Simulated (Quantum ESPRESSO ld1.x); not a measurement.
Values are calculated unless marked as measured or tabulated.
The run below uses ld1.x (Quantum ESPRESSO 7.5).

```
 &input
    atom='Cl',
    iswitch=1,
    rel=0,
    dft='PBE',
    config='[He] 2s1',
    verbosity='high',
    prefix='ld1',
    max_out_wfc=37,
    file_charge='ld1.rho',
 /
```

Command: `OMP_NUM_THREADS=1 ld1.x < ld1.in > ld1.out`

It prints (banner and zero overlaps left out):

```
     Program LD1 v.7.5 starts

     --------------------------- All-electron run ----------------------------

     atomic number is 17.00
     dft =PBE   lsd =0 sic =0 latt =0  beta=0.20 tr2=1.0E-14
     Exchange-correlation= PBE
                           (   1   4   3   4   0   0   0)
     mesh =1805 r(mesh) =  99.36368 a.u. xmin = -7.00 dx = 0.00800
     1 Ry =  13.60569312 eV

     n l     nl                  e(Ry)          e(Ha)          e(eV)
     1 0     1S 1( 2.00)    -253.966245307    -126.983122654  -3455.3867972
     2 0     2S 1( 1.00)     -57.051610043     -28.525805022   -776.2266984

     final scf error:  4.4E-15 reached in  14 iterations

     Etot =    -615.690299 Ry,    -307.845150 Ha,   -8376.893273 eV

     Ekin =     615.556632 Ry,     307.778316 Ha,    8375.074631 eV
     Encl =   -1265.050919 Ry,    -632.525460 Ha,  -17211.894595 eV
     Eh   =      57.074917 Ry,      28.537459 Ha,     776.543811 eV
     Exc  =     -23.270929 Ry,     -11.635465 Ha,    -316.617120 eV
```

Run on one thread of a shared host, so times are rough (Intel(R) Xeon(R) Processor @ 2.60GHz): 0.53 s of CPU time, 0.56 s wall, 14 iterations on 1805 mesh points.
